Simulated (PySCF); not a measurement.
Input for PySCF:
```python
from pyscf import gto, scf, mcscf
import numpy

mol = gto.M(
    atom='''
C    -1.28437576    0.09341332    0.00772869
C    -0.00051858   -0.00857482    0.00826663
C     1.28489434   -0.08483850   -0.01599533
''',
    basis='6-31g',
    verbose=4,
)

mf = scf.RHF(mol)
mf.kernel()
mc = mcscf.CASSCF(mf, 3, 2)
mc.fix_spin_(ss=0.0)
mc = mc.state_average_([0.5, 0.5])
mc.kernel()
```

Task: What does this run give for the total energy of the lowest state, nuclear repulsion energy, SCF-reference HOMO-LUMO gap?

Result: 
```json
{
  "total_energy_of_the_lowest_state": "-113.328372 Ha",
  "nuclear_repulsion_energy": "36.9802 Eh",
  "SCF-reference HOMO-LUMO gap": "12.62 eV"
}
```
